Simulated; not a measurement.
All-electron atom: neutral radium in [Rn] 7s2 (the NIST ground configuration). Method: non-relativistic Kohn-Sham, exchange-only LDA, spin-polarised, spherical densities, point nucleus; relativity is left out, which matters for an element this heavy; computed with a radial shooting solver on a logarithmic mesh with Libxc functionals.

Unscreened Slater integrals over Kohn-Sham orbitals (eV). They are taken over the spin-up orbitals.

| integral | value |
|---|---|
| F0(7s,7s) | 4.6097 |
| F0(7s,6p) | 5.7594 |
| G1(7s,6p) | 0.38430 |
| F0(7s,6s) | 5.8305 |
| G0(7s,6s) | 0.21278 |
| F0(7s,5d) | 6.0574 |
| G2(7s,5d) | 0.14410 |
| F0(6p,6p) | 11.382 |
| F2(6p,6p) | 6.2040 |
| F0(6p,6s) | 12.099 |
| G1(6p,6s) | 8.2150 |
| F0(6p,5d) | 14.035 |
| F2(6p,5d) | 4.3790 |
| G1(6p,5d) | 1.2153 |
| G3(6p,5d) | 1.1806 |
| F0(6s,6s) | 13.014 |
| F0(6s,5d) | 15.694 |
| G2(6s,5d) | 1.8748 |
| F0(5d,5d) | 24.816 |
| F2(5d,5d) | 13.165 |
| F4(5d,5d) | 8.9381 |

The calculation behind this took 0.27 s on one thread (processor not recorded).
